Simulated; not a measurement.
**Abstraction of H: C2H3FSn + CH4BO2 → C2H2FSn + CH5BO2**

Species: C2H3FSn `C#[C][SnH2][F]`, singlet; CH4BO2 `CO[B]O`, doublet; C2H2FSn `C#[C][SnH][F]`, doublet; CH5BO2 `COBO`, singlet. A radical takes H: the energy is the difference in strength between the Sn–H bond broken and the B–H bond made.

Shapes, held fixed at every level: PBE0-D4/def2-TZVP. Flexible molecules stand in one conformer, not always the lowest. Programs: an electronic-structure code. Electronic energies: no zero-point or thermal term.

```
             level                    kind  ΔE (kJ/mol)  less CCSD(T)/def2-TZVPP core time (sum over the molecules)
    MP2/def2-TZVPP     perturbation theory       -134.0                     +2.0                                  –
 PBE-D4/def2-TZVPP                     GGA       -142.4                     -6.4                               28 s
wB97M-V/def2-TZVPP  range-separated hybrid       -149.5                    -13.5                               97 s
wB97X-V/def2-TZVPP  range-separated hybrid       -139.3                     -3.3                               74 s
 B2PLYP/def2-TZVPP           double hybrid       -143.4                     -7.4                               52 s
   CCSD/def2-TZVPP   coupled cluster or CI       -135.4                     +0.6                                  –
CCSD(T)/def2-TZVPP   coupled cluster or CI       -136.0                      0.0                             14 min
```

The highest level, CCSD(T)/def2-TZVPP, gives ΔE = -136.0 kJ/mol; the levels span -149.5 to -134.0. The column of differences is taken from that level and isn't an error. No measured value is set beside it here. Open shells run unrestricted. For atoms past krypton def2 sets carry core potentials with scalar relativity. Outer-core shells of Sn are correlated in most correlated rows, in sets that cover them unevenly. Core time is wall time times threads, on shared x86 and Arm servers, and rough.

Cost: 23 timed runs behind this (inputs of 6 to 9 atoms) took 1.5 s to 3.2 min of wall time each (median 8.5 s), on 2 to 4 threads of AMD EPYC 7R13 (where recorded), plus one NVIDIA H100 GPU for one of the runs. Among them: PBE-D4/def2-TZVPP single point (4 runs), 1.5 to 5 s each on 2 to 4 threads; PBE0-D4/def2-TZVP vibrational analysis (3 runs), 56 s to 3.2 min each on 2 to 4 threads. The times give a sense of scale, and aren't a controlled comparison. Some hosts and some GPUs were shared with other jobs. The program was a development build.
